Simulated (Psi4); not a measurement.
Approach curve of the dimer C3H9Al ··· F2 (SMILES [CH3][Al]([CH3])[CH3] and FF). Monomers: optimised at B3LYP-D3(BJ) (def2-SVP and def2-TZVP), held rigid. Orientation: lowest of the rigid-body minima from ten starts at GFN2-xTB (searched outside a hard wall at short contacts). The monomers approach along the line of their centres of mass (distance R); nothing else relaxes. The shortest distances reach bonding range, where SAPT0 and rigid monomers are unreliable.

Calculation: Psi4 1.11 with SAPT0/jun-cc-pVDZ, frozen core.

Components in kJ/mol:

```csv
R / Å,electrostatics,exchange,induction,dispersion,total
2.13,-181.08,494.22,-108.57,-41.07,163.50
2.27,-119.78,321.61,-79.11,-33.29,89.43
2.54,-53.28,141.03,-38.67,-21.71,27.37
2.70,-32.89,86.34,-24.04,-16.71,12.69
2.94,-15.94,41.07,-11.30,-11.24,2.59
3.09,-10.10,25.67,-6.97,-8.78,-0.18
3.43,-3.49,8.68,-2.36,-5.07,-2.24
3.68,-1.53,3.83,-1.10,-3.45,-2.24
4.19,-0.21,0.68,-0.26,-1.66,-1.45
4.93,0.04,0.05,-0.05,-0.65,-0.61
5.88,0.04,0.00,-0.01,-0.23,-0.20
7.20,0.02,0.00,0.00,-0.07,-0.06
```
